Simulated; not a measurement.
Input for the program:
Input:
```yaml
crystal:
  periodic: [false, false, false]
  atoms:
    - {symbol: O, position_ang: [-1.34226404, 0.45689309, 0.02344571]}
    - {symbol: Se, position_ang: [0.01210111, -0.24483605, -0.02051161]}
    - {symbol: O, position_ang: [1.29083433, 0.58366013, 0.06372865]}
basis:
  gaussian:
    orbitals: 3-21G.json
hamiltonian:
  xc: pbe
total_charge: 1
magnetization: {spin_polarized: true, initial_magnetization: 1}
```
The basis file holds 3-21G in the JSON format of the Basis Set Exchange.

Task: What does this run give for the number of basis functions, <S^2>, total energy?

Result: 
| Property | Result |
|---|---|
| number of basis functions | 41 |
| <S^2> | 0.753 |
| total energy | -2538.7657 Eh |
